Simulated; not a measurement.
Geometry (Å), basis def2-TZVPD:
```xyz
9

C      1.58093     0.04954    -0.02995
C      0.13464     0.21459     0.11556
C     -1.00848     0.68540     0.42165
C     -1.20181    -0.59984    -0.29285
H      1.92310    -0.86717     0.45623
H      1.86685    -0.00291    -1.08319
H      2.09875     0.89601     0.42635
H     -1.43098    -1.51079     0.25645
H     -1.48939    -0.61325    -1.34223
```

Output of a run of the program:

```
WARN dft: RAYON_NUM_THREADS=4 ignored (pool sized by the plan → 4); use --threads N
Functional definition: BLYP
integrals: 0.07 GiB planned
951 factors; their error is unknown
mean field: 0.96 GiB planned
mean field evaluation 1: about -4212.1687 eV, gradient 5.0e1 eV
mean field evaluation 2: about -4193.3074 eV, gradient 7.5e1 eV
mean field evaluation 4: about -4223.7492 eV, gradient 1.3e1 eV
mean field evaluation 8: about -4224.5583 eV, gradient 1.5e-1 eV
mean field evaluation 16: about -4224.5158 eV, gradient 6.0e-4 eV
mean field -4224.51575159 eV, -155.2480903912 hartree, gradient 4.3e-5 eV, S^2 0.754498; 0 other end points of the search recorded, 0 dependent functions left out
the calculation of the forces begins
reference -4224.51611245 eV, -155.2481036526 hartree; 15, 14 occupied and 178, 179 virtual orbitals, 951 factors
Total energy: -4224.51611245 eV, -155.2481036526 hartree
Atom 0 at     1.580930     0.049539    -0.029952 Å, force    -0.039185    -0.017545    -0.008418 eV/Å
Atom 1 at     0.134642     0.214590     0.115556 Å, force     0.652896    -0.059730    -0.057390 eV/Å
Atom 2 at    -1.008481     0.685396     0.421645 Å, force    -0.622768     0.515440     0.312135 eV/Å
Atom 3 at    -1.201813    -0.599839    -0.292851 Å, force    -0.200494    -0.183489    -0.095689 eV/Å
Atom 4 at     1.923102    -0.867173     0.456228 Å, force     0.105435    -0.190874     0.096333 eV/Å
Atom 5 at     1.866854    -0.002909    -1.083191 Å, force     0.093926    -0.014033    -0.218656 eV/Å
Atom 6 at     2.098747     0.896009     0.426354 Å, force     0.127669     0.178341     0.095460 eV/Å
Atom 7 at    -1.430979    -1.510793     0.256453 Å, force    -0.052554    -0.209097     0.107400 eV/Å
Atom 8 at    -1.489393    -0.613254    -1.342235 Å, force    -0.064925    -0.019014    -0.231174 eV/Å
Dipole moment:     0.386885    -0.251614    -0.155398 e Å
```

Question: Write an input that produces this run.

Answer: Several could match; the one computed here: 
Input:
```yaml
crystal:
  periodic: [false, false, false]
  atoms:
    - {symbol: C, position_ang: [1.58093010, 0.04953942, -0.02995235]}
    - {symbol: C, position_ang: [0.13464178, 0.21458987, 0.11555594]}
    - {symbol: C, position_ang: [-1.00848071, 0.68539638, 0.42164528]}
    - {symbol: C, position_ang: [-1.20181285, -0.59983899, -0.29285054]}
    - {symbol: H, position_ang: [1.92310216, -0.86717315, 0.45622775]}
    - {symbol: H, position_ang: [1.86685404, -0.00290909, -1.08319088]}
    - {symbol: H, position_ang: [2.09874659, 0.89600882, 0.42635425]}
    - {symbol: H, position_ang: [-1.43097948, -1.51079291, 0.25645335]}
    - {symbol: H, position_ang: [-1.48939321, -0.61325378, -1.34223451]}
basis:
  gaussian:
    orbitals: def2-TZVPD
hamiltonian:
  xc: {name: BLYP}
magnetization: {spin_polarized: true, initial_magnetization: 1}
output: {forces: true}
```
